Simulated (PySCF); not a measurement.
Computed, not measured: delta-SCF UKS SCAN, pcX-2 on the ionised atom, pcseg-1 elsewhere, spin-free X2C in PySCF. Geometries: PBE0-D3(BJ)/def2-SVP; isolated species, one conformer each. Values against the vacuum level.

Question: Order these sites by rising C 1s binding energy.
A. Carbon in `N[CH2][GeH2][SH]`
B. C2 in `[CH2:1]=[CH:2][CH2:3][GaH2:4]`
C. Carbon in `C#[N+][S-]`
D. Carbon in `N#CS` (CHNS)

Answer: B (290.48 eV), A (291.30 eV), C (292.30 eV), D (293.07 eV).

The highest is bonded to N (triple bond) and S, the lowest to C (double bond), C and H; the range is 2.59 eV.

Question: Rank by computed S 1s binding energy, lowest first.
A. Sulfur in `[S-][N+]#C`
B. Sulfur in `[GeH2]([SH])[CH2]N`
C. Sulfur in `N#CS` (CHNS)

Answer: B (2476.25 eV), A (2477.42 eV), C (2479.91 eV).

The highest is bonded to C and H, the lowest to H and Ge; the range is 3.66 eV.

2 of these hole states are spin-contaminated (⟨S²⟩ up to 0.88, against 0.75; counted from 0.85) and less certain.

Time and hardware: 4 timed runs behind this (inputs of 4 to 11 atoms) took 4.8 to 29 s of wall time each, on one thread of Arm Neoverse V1 (where recorded). Some hosts were shared with other jobs.
